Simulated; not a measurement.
The numbers below are computed, except where a source is named.
Exchange energies: the exact (Fock) value of the Kohn-Sham orbitals and density-functional approximations, as 100 (|E| - |E exact|)/|E exact|, negative where the magnitude is too small. Species: Fr+ [Rn]; Yb [Xe] 4f14 6s2. Code: a radial shooting solver on a logarithmic mesh with Libxc functionals. Model: non-relativistic Kohn-Sham, exchange-only PBE, spin-polarised, spherical densities, point nucleus. Every spin shell is full or empty, so the densities are truly spherical. Functionals are evaluated on that one density, not self-consistently.

| functional | Fr+ | Yb |
|---|---|---|
| exact (hartree) | -394.197 | -275.731 |
| LDA | -3.71 | -3.79 |
| PBE | -0.38 | -0.07 |
| revPBE | -0.30 | +0.03 |
| RPBE | -0.27 | +0.06 |
| PW91 | 0.00 | +0.33 |
| PW86 | -0.46 | -0.04 |
| OPTX | +1.94 | +2.00 |
| AM05 | -3.53 | -3.57 |
| SOGGA | -1.79 | -1.64 |
| EV93 | -0.58 | -0.19 |
| TPSS | -0.49 | -0.12 |
| revTPSS | -0.94 | -0.65 |
| SCAN | +0.01 | +0.30 |
| MVS | +0.03 | +0.25 |

Cost: two timed runs behind this took 0.44 s of wall time each, on one thread of Arm Neoverse N1. The hosts were shared, so the times are rough.
